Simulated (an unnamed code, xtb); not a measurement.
# Relative energy of two structures of AlClHNSi

We compare I, a triplet given by its coordinates, with II, `[Cl][Al]1[NH][Si]1`, a singlet. Both are isolated molecules in the gas phase, relaxed with B3LYP-D3(BJ)/6-311G**.

I (Å):

```json
{"atom": "Al", "x (Å)": "-0.8735", "y (Å)": "-2.1357", "z (Å)": "-1.9334"}
{"atom": "Cl", "x (Å)": "-2.6957", "y (Å)": "-3.2360", "z (Å)": "-1.6667"}
{"atom": "N", "x (Å)": "0.0366", "y (Å)": "-1.6280", "z (Å)": "-0.3894"}
{"atom": "Si", "x (Å)": "-0.5011", "y (Å)": "-0.0522", "z (Å)": "-0.0449"}
{"atom": "H", "x (Å)": "0.6676", "y (Å)": "-2.2029", "z (Å)": "0.1614"}
```

Close contacts (Å): Al1–Cl2 2.15, Al1–N3 1.86, Al1–Si4 2.84, N3–Si4 1.70, N3–H5 1.02.

II (Å):

```tsv
atom	x (Å)	y (Å)	z (Å)
Al	-1.4870	-1.7206	-1.3841
Cl	-2.3883	-3.5273	-2.0354
N	-0.0218	-1.7340	-0.2894
Si	-0.1342	-0.0002	-0.3945
H	0.6652	-2.2728	0.2304
```

Estimate which is lower in electronic energy at CCSD(T)/def2-TZVP, and by roughly how much.

The CCSD(T)/def2-TZVP calculation puts structure II lower, by 22.2 kcal/mol.

Level by level:

```
                level               geometry  E(II) − E(I) (kcal/mol)  departure from the last row (kcal/mol)  job, with rough time for the two
B3LYP-D3(BJ)/6-311G**  B3LYP-D3(BJ)/6-311G**                     −18.7                                    +3.5                optimisation, 46 s
         HF/def2-TZVP  B3LYP-D3(BJ)/6-311G**                      −2.0                                   +20.3           part of the CCSD(T) run
        MP2/def2-TZVP  B3LYP-D3(BJ)/6-311G**                     −21.5                                    +0.7           part of the CCSD(T) run
    CCSD(T)/def2-TZVP  B3LYP-D3(BJ)/6-311G**                     −22.2                                                        single point, 30 s
```

The levels shown agree on the order. The largest departure from CCSD(T)/def2-TZVP is that of HF/def2-TZVP, 20.3 kcal/mol. Levels run at GFN2-xTB geometries aren't shown. The triplet state of I needn't be its ground state.

With harmonic frequencies from B3LYP-D3(BJ)/6-311G** (ideal gas, rigid rotor, one conformer each, 400 K, 1 atm): the zero-point term adds +0.6 kcal/mol; ΔH is −22.0 and ΔG −19.8 kcal/mol.

Open shells are spin-unrestricted. The correlated steps freeze 16 core orbitals. ΔG holds the spin degeneracy. Mirror images aren't counted in ΔG. Codes used: unnamed code; the last row on 2 threads of Intel(R) Xeon(R) 6975P-C (Granite Rapids) on a shared host.
